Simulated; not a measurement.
Hg3O2. The state is a singlet with charge 0. Geometry PBE-D4/def2-SVP, basis def2-TZVP.

```xyz
5

Hg   -3.1813   -0.7067    1.1199
Hg    2.1520    0.4768   -0.7555
Hg   -0.5589   -0.1227    0.1948
O     0.1850    1.2396   -1.3452
O     1.4032   -0.8870    0.7860
```

```json
{"run": "A", "HOMO (eV)": "-6.10", "LUMO (eV)": "-3.98"}
{"run": "B", "HOMO (eV)": "-7.32", "LUMO (eV)": "-3.20"}
{"run": "C", "HOMO (eV)": "-5.72", "LUMO (eV)": "-4.32"}
{"run": "D", "HOMO (eV)": "-5.35", "LUMO (eV)": "-4.63"}
{"run": "E", "HOMO (eV)": "-6.02", "LUMO (eV)": "-4.25"}
{"run": "F", "HOMO (eV)": "-5.24", "LUMO (eV)": "-4.67"}
```

In the def2 sets Hg takes a core potential; there is no spin–orbit coupling. B3LYP takes the VWN-RPA correlation. HSE06 is defined as in plane-wave codes, on full-range PBE exchange. Another isomer (singlet) lies 1.88 eV lower at PBE0-D4/def2-TZVP; other spin states weren't run for this one.

Question: The runs used B3LYP, CAM-B3LYP, HSE06, PBE, PBE0, r2SCAN. Estimate which is which.

Answer: A PBE0 (25 % exact exchange); B CAM-B3LYP (range-separated); C HSE06 (range-separated); D r2SCAN (0 % exact exchange); E B3LYP (20 % exact exchange); F PBE (0 % exact exchange). Exact exchange lowers occupied and raises empty levels; among semilocal functionals meta-GGAs tend to open the gap a little, and such runs are hard to tell apart. The gap grows from 0.56 eV (PBE) to 4.11 eV (CAM-B3LYP). The restricted singlet is unstable towards broken spin symmetry in Hartree–Fock (as tested in another run); at PBE0-D4/def2-TZVP, CAM-B3LYP-D4/def2-TZVP, HSE06-D4/def2-TZVP, r2SCAN-D4/def2-TZVP and others this wasn't settled.

Time and hardware: 6 timed runs behind this (inputs of 5 atoms) took 8 to 13 s of wall time each (median 10 s), on 4 threads of Intel Xeon at 2.5 GHz. Of these: PBE-D4/def2-TZVP single point, 8 s; B3LYP-D4/def2-TZVP single point, 9 s; CAM-B3LYP-D4/def2-TZVP single point, 11 s; r2SCAN-D4/def2-TZVP single point, 11 s; PBE0-D4/def2-TZVP single point, 13 s. The times give a sense of scale, and aren't a controlled comparison. The hosts were shared with other jobs. The program was a development build.
